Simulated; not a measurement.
Cu(C2H4)(vinyl) (C4H7Cu) was relaxed with r2SCAN-D4 (def2-SVP) in these states: neutral singlet, neutral triplet. The geometries follow in no particular order.

A:

Cartesian coordinates in Å:
```
Cu -0.305 -0.078 -0.126
C -0.046 1.296 -1.603
C 0.469 -0.020 -2.008
H -0.984 1.659 -2.043
H 0.676 2.082 -1.348
H 1.556 -0.168 -2.038
H -0.097 -0.612 -2.739
C -0.682 -0.749 1.569
C 0.141 -0.749 2.617
H -1.713 -1.149 1.551
H 1.156 -0.334 2.586
H -0.171 -1.179 3.582
```

B:

```xyz
12

Cu   -0.173   -0.006   -0.258
C    -1.912   -0.919    0.330
C    -2.055    0.445    0.423
H    -2.254   -1.469   -0.555
H    -1.632   -1.524    1.201
H    -1.892    0.972    1.370
H    -2.515    1.026   -0.385
C     1.611    0.217   -0.855
C     2.673    0.297   -0.026
H     1.866    0.297   -1.927
H     2.577    0.235    1.068
H     3.707    0.430   -0.385
```

Question: Judge from the bond lengths which geometry belongs to which state (an estimate).

Answer: A is the neutral triplet (C2–C3 1.470 Å, Cu1–C8 1.861 Å, C8–C9 1.333 Å); B is the neutral singlet (C2–C3 1.375 Å, Cu1–C8 1.894 Å, C8–C9 1.350 Å).

Run times: of two timed runs behind this (r2SCAN-D4/def2-SVP relaxation; inputs of 12 atoms), the shorter took 33 s of wall time and the longer 38 s, on 2 threads of AMD EPYC 7R13. The hosts were shared with other jobs. The program was a development build.
